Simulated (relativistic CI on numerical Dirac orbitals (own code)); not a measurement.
Am5+: 6s photoemission

Computed with this model: Dirac-Coulomb-Breit CI, orbitals from a KLI potential per configuration, model QED (radiative potential, 1s self-energy scaled to tabulated hydrogen-like ionisation energies), valence Slater integrals scaled by 0.7, multiplet model of photoemission in the sudden approximation; configurations [Rn] 5f4 → [Xe] 4f14 5d10 5f4 6s 6p6; 300 K; Lorentzian 2 eV and Gaussian 0.6 eV FWHM. Energies are those of the free ion, without screening or charge transfer. The energies are binding energies and can lie tens of eV above those of solids. Without intra-shell correlation the exchange splitting of an s hole comes out too large, often by half or more. S is read from ⟨S²⟩ = S(S + 1).

free ion: ground-state S = 1.78, centroid 117.34 eV. Peaks (eV, height): 116.4 (100), 119.0 (54).

Strongest unbroadened transitions for free ion:

| Energy (eV) | Relative strength |
| --- | --- |
| 116.26 | 100.0 |
| 116.71 | 53.9 |
| 118.40 | 0.3 |
| 118.42 | 14.6 |
| 118.67 | 0.2 |
| 119.12 | 17.3 |
| 119.32 | 0.9 |
| 119.39 | 32.1 |
| 120.04 | 8.6 |
| 120.13 | 0.0 |
| 120.24 | 0.0 |
| 120.43 | 0.1 |
| 121.19 | 0.1 |
| 121.21 | 0.0 |
| 121.40 | 0.0 |
| 121.41 | 0.3 |
| 121.70 | 0.1 |
| 121.78 | 0.1 |
